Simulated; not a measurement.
An input meant for TcO3(OH) (TcO4H) (charge 0, singlet; atoms displaced at random, 0.08 Å in each coordinate).

```yaml
crystal:
  periodic: [false, false, false]
  atoms:
    - {symbol: Tc, position_ang: [0.359555, 0.354567, 0.357204]}
    - {symbol: O, position_ang: [0.153071, 0.187079, 2.000266]}
    - {symbol: O, position_ang: [1.847390, 0.448308, 0.071919]}
    - {symbol: O, position_ang: [-0.661738, 1.557658, -0.308645]}
    - {symbol: O, position_ang: [-0.197669, -1.126801, -0.565806]}
    - {symbol: H, position_ang: [-1.061272, -1.686368, -0.927541]}
basis:
  gaussian: {orbitals: def2-SVP}
hamiltonian: {xc: {name: RPBE}, dispersion: d3bj, pseudopotentials: {relativity: none}}
scf: {lower_state_search: light}
relax: {f_tol: 0.0001, max_steps: 3}
output: {forces: true}
```

```sh
$ dft run in.yaml --threads 4 --pin off --events-out ev --progress --plain --max-ram 3916MiB
```

(1) Predict how the program answers.

Results:

(1) The SCF steps converged, but the relaxation ran out of steps. The relaxation is allowed too few steps for its threshold.
```
Functional definition: RPBE
952 factors; their error is unknown
mean field evaluation 1: about -10377.0408 eV, gradient 1.2e2 eV
mean field evaluation 2: about -10118.0291 eV, gradient 3.2e2 eV
mean field evaluation 4: about -10395.2535 eV, gradient 4.8e1 eV
mean field evaluation 8: about -10399.5572 eV, gradient 6.4e0 eV
mean field evaluation 16: about -10399.6121 eV, gradient 4.1e-3 eV
mean field -10399.61212722 eV, -382.1786965651 hartree, gradient 5.2e-5 eV, S^2 0.000000; 0 other end points of the search recorded, 0 dependent functions left out
reference -10399.61219257 eV, -382.1786989668 hartree; 24, 24 occupied and 68, 68 virtual orbitals, 952 factors
relax step   1: F+E_penalty+E_count = -10400.72755557 eV  Δ(F+E_penalty+E_count) = +0.000e0 eV  max|allowed force component| = 1.416e1 eV/Å  Δτ_max = 0.0000 Å  (32 SCF iters, accepted)
952 factors; their error is unknown
mean field -10401.10229122 eV, -382.2334590819 hartree, gradient 7.6e-6 eV, S^2 0.000000; 0 other end points of the search recorded, 0 dependent functions left out
reference -10401.10235810 eV, -382.2334615399 hartree; 24, 24 occupied and 68, 68 virtual orbitals, 952 factors
relax step   2: F+E_penalty+E_count = -10402.21195001 eV  Δ(F+E_penalty+E_count) = -1.484e0 eV  max|allowed force component| = 3.163e0 eV/Å  Δτ_max = 0.1221 Å  (41 SCF iters, accepted)
952 factors; their error is unknown
mean field evaluation 32: about -10401.2793 eV, gradient 1.9e-3 eV
mean field -10401.25573057 eV, -382.2390978740 hartree, gradient 1.4e-5 eV, S^2 0.000000; 0 other end points of the search recorded, 0 dependent functions left out
reference -10401.25579806 eV, -382.2391003542 hartree; 24, 24 occupied and 68, 68 virtual orbitals, 952 factors
relax step   3: F+E_penalty+E_count = -10402.37158461 eV  Δ(F+E_penalty+E_count) = -1.596e-1 eV  max|allowed force component| = 4.722e-1 eV/Å  Δτ_max = 0.0884 Å  (41 SCF iters, accepted)
Error: geometry relaxation did not converge after 3 steps: max|allowed force component| = 4.72e-1 eV/Å (threshold 1.0e-4). Raise `relax.max_steps` over both its present limit and 3, loosen `relax.f_tol`, or start from a geometry closer to equilibrium. Where this run's directory can be resumed (`checkpoint.write`), a resume goes on for up to `relax.max_steps` more
```

The run behind this (6 atoms in its input) lasted 2.7 s of wall time on 4 threads of Arm Neoverse V2. The host was shared with other jobs. The program was a development build.
